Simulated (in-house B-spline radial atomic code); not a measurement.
Levels of two electrons outside the [Ne] 3s2 3p6 core along the 20-electron series, above the ground level 3d2 J2; labels give the leading configuration and J, and a prime marks the next level of the same label. Computed with an all-electron radial atomic-structure program (B-spline basis): configuration interaction with many-body perturbation theory for the core, Breit and QED.

| ion | Z | first ionisation energy (eV) | excitation of 3d2 J4 (eV) | core correlation Breit and QED part of 3d2 J4 (eV) | excitation of 3d2 J3 (eV) | core correlation Breit and QED part of 3d2 J3 (eV) | excitation of 3d2 J0 (eV) | core correlation Breit and QED part of 3d2 J0 (eV) | excitation of 3d2 J2' (eV) | core correlation Breit and QED part of 3d2 J2' (eV) |
| --- | --- | --- | --- | --- | --- | --- | --- | --- | --- | --- |
| W54+ | 74 | 5204.7 | 86.264 | -2.2674 | 72.482 | -1.2226 | 23.229 | 0.20667 | 82.841 | -1.5837 |
| Re55+ | 75 | 5388.4 | 91.421 | -2.3793 | 77.381 | -1.296 | 23.73 | 0.2572 | 87.917 | -1.6473 |
| Os56+ | 76 | 5575.5 | 96.819 | -2.4951 | 82.523 | -1.3723 | 24.234 | 0.30972 | 93.238 | -1.7132 |
| Ir57+ | 77 | 5765.8 | 102.47 | -2.6154 | 87.916 | -1.452 | 24.738 | 0.36427 | 98.81 | -1.782 |
| Pt58+ | 78 | 5959.4 | 108.37 | -2.74 | 93.569 | -1.5348 | 25.244 | 0.42085 | 104.64 | -1.8534 |
| Au59+ | 79 | 6156.4 | 114.54 | -2.869 | 99.491 | -1.6209 | 25.752 | 0.47949 | 110.75 | -1.9275 |
| Hg60+ | 80 | 6356.7 | 120.98 | -3.0026 | 105.69 | -1.7103 | 26.262 | 0.54021 | 117.13 | -2.0044 |
| Tl61+ | 81 | 6560.4 | 127.71 | -3.1408 | 112.17 | -1.8032 | 26.774 | 0.60303 | 123.79 | -2.0843 |
| Pb62+ | 82 | 6767.4 | 134.73 | -3.2838 | 118.95 | -1.8996 | 27.287 | 0.66798 | 130.75 | -2.1673 |
| Bi63+ | 83 | 6977.8 | 142.05 | -3.4317 | 126.04 | -1.9996 | 27.803 | 0.73509 | 138.02 | -2.2532 |
| Po64+ | 84 | 7191.6 | 149.69 | -3.5844 | 133.43 | -2.1032 | 28.32 | 0.80436 | 145.6 | -2.3423 |
| At65+ | 85 | 7408.7 | 157.64 | -3.7423 | 141.15 | -2.2106 | 28.84 | 0.87585 | 153.51 | -2.4347 |
| Rn66+ | 86 | 7629.3 | 165.92 | -3.9054 | 149.2 | -2.3218 | 29.362 | 0.94953 | 161.74 | -2.5304 |
| Fr67+ | 87 | 7853.3 | 174.55 | -4.0738 | 157.6 | -2.437 | 29.886 | 1.0255 | 170.32 | -2.6294 |

Cost: 14 timed runs behind this took 37 s to 2.6 min of wall time each (median 69 s), on one thread (processor not recorded).
